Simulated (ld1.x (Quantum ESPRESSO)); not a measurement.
**Logarithmic derivatives: polonium, TM semilocal**

* Element: polonium (Po)
* Generator: ld1.x (Quantum ESPRESSO) 7.5
* Type: norm-conserving Troullier–Martins (semilocal form)
* Functional: PBE
* Relativity: scalar-relativistic
* Frozen core: [Xe] 4f14
* Valence charge: 16
* Reference configuration: 5d10 6s2 6p4
* Partial waves: 6p (bound): rc 2.05 bohr; 5d (bound): rc 1.40 bohr; 6s (bound): rc 1.35 bohr
* Local potential: the s channel
* Core correction: Bessel-smoothed model core, default radius (core density twice the valence density)

The phase is arctan(r·u′/u) with u = r·R(r), unwrapped; energies in Ry, scanned from -4 to 5 Ry. A pole is an energy at which the radial function vanishes at the test radius. The pseudo phase is shifted by a multiple of π to meet the all-electron one at the reference energy, and phase errors are pseudo minus all-electron; the curves can meet again beyond the range given. Levels narrower than the energy grid can be missing from the lists of poles.

```tsv
channel	radius (bohr)	reference energy (Ry)	poles, all-electron	poles, pseudo	unbroken range about the reference energy with phases within 0.05 rad	phase error 1 Ry above the reference energy (rad)
s	2.25	-1.24	0.90	-0.13, 1.70	below -0.4	-0.083
p	2.25	-0.41	3.25	2.83	below 3.8	-0.011
d	2.25	-2.44	-2.21	-2.21	below 2.2	-0.000
```

Phases in the s channel:

| E (Ry) | all-electron | pseudo |
| --- | --- | --- |
| -4.00 | 1.244 | 1.238 |
| -3.52 | 1.192 | 1.183 |
| -3.04 | 1.108 | 1.096 |
| -2.56 | 0.953 | 0.935 |
| -2.08 | 0.598 | 0.573 |
| -1.60 | -0.241 | -0.253 |
| -1.12 | -0.987 | -0.988 |
| -0.64 | -1.287 | -1.308 |
| -0.16 | -1.427 | -1.547 |
| 0.32 | -1.507 | -4.459 |
| 0.80 | -1.562 | -4.618 |
| 1.28 | -1.603 | -4.677 |
| 1.76 | -1.638 | -4.716 |
| 2.24 | -1.671 | -4.747 |
| 2.72 | -1.703 | -4.774 |
| 3.20 | -1.738 | -4.798 |
| 3.68 | -1.778 | -4.822 |
| 4.16 | -1.829 | -4.847 |
| 4.64 | -1.899 | -4.874 |

Run time: the calculation behind this took 1.7 s (wall time) on one thread (processor not recorded).
